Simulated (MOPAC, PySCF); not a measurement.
C12H10 with the pieces (SMILES) c1ccc(-c2ccccc2)cc1, neutral singlet in the gas phase. 

Cartesian coordinates (Å):
```xyz
22

C      1.1460    -1.4648    -0.3801
C      0.0007    -0.7422     0.0004
C     -1.1434    -1.4664     0.3818
C     -1.1430    -2.8619     0.3822
C      0.0031    -3.5658     0.0021
C      1.1480    -2.8603    -0.3789
H      2.0380    -0.9241    -0.7036
H     -2.0363    -0.9269     0.7048
H     -2.0411    -3.4032     0.6897
H      0.0041    -4.6583     0.0028
H      2.0471    -3.4004    -0.6858
C     -1.1455     1.4644    -0.3833
C     -0.0006     0.7422    -0.0004
C      1.1429     1.4668     0.3816
C      1.1425     2.8624     0.3804
C     -0.0032     3.5658    -0.0020
C     -1.1475     2.8599    -0.3838
H     -2.0370     0.9233    -0.7073
H      2.0353     0.9277     0.7064
H      2.0402     3.4040     0.6884
H     -0.0041     4.6583    -0.0026
H     -2.0461     3.3996    -0.6925
```
Charge 0, spin multiplicity 1.

All levels are single points at this geometry (B3LYP-D3(BJ)/def2-SVP); Pople sets use spherical d functions. Orbital energies aren't observables, and empty levels follow the basis.

| level | HOMO (eV) | LUMO (eV) | gap (eV) | dipole (D) | vertical IE, Delta-SCF (eV) |
|---|---|---|---|---|---|
| B3LYP-D3(BJ)/def2-SVP in PySCF | -6.29 | -1.00 | 5.29 | 0.00 | 8.01 |
| CAM-B3LYP-D3(BJ)/def2-SVP in PySCF | -7.62 | 0.23 | 7.85 | 0.00 | 8.18 |
| PBE-D3(BJ)/def2-SVP in PySCF | -5.63 | -1.71 | 3.92 | 0.00 | 7.93 |
| B3LYP/6-31G* in PySCF | -6.03 | -0.70 | 5.33 | 0.00 | 7.77 |
| PBE/6-31G* in PySCF | -5.37 | -1.42 | 3.95 | 0.00 | 7.70 |
| HF/6-31G* in PySCF | -7.99 | 2.92 | 10.91 | 0.00 | – |
| AM1 in MOPAC | -8.94 | -0.10 | 8.85 | 0.00 | – |
| PM3 in MOPAC | -9.03 | -0.25 | 8.78 | 0.00 | – |
| PM6 in MOPAC | -8.98 | -0.21 | 8.77 | 0.00 | – |
| PM7 in MOPAC | -9.09 | -0.34 | 8.74 | 0.00 | – |
